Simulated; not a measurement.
Results of a calculation; reference values are marked as such.
Initial-state core-level shifts of the actinium ion Ac+ when its valence configuration changes from [Rn] 7s2. Level of theory: Dirac Kohn-Sham, LDA (Slater exchange, Perdew-Wang correlation), spin-unpolarised, spherical densities, point nucleus; open shells fill j = l - 1/2 first (a radial shooting solver on a logarithmic mesh with Libxc functionals). Shifts are changes of the shell-averaged eigenvalues in eV (positive: less bound).

\begin{tabular}{lrrrr}
valence & 1s & 2p & 3d & 5d \\ \hline
6d1 7s1 & +1.405 & +1.472 & +1.468 & +1.440 \\
7s1 7p1 & -0.945 & -0.948 & -0.953 & -0.938 \\
6d0.5 7s1.5 & +0.719 & +0.754 & +0.751 & +0.735 \\
5f1 7s1 & +4.341 & +4.567 & +4.813 & +4.551 \\
6d0.5 7s0.5 7p1 & -0.224 & -0.191 & -0.198 & -0.201 \\
\end{tabular}

Time and hardware: 6 timed runs behind this needed 0.18 to 0.21 s of wall time each (median 0.2 s), on one thread (processor not recorded).
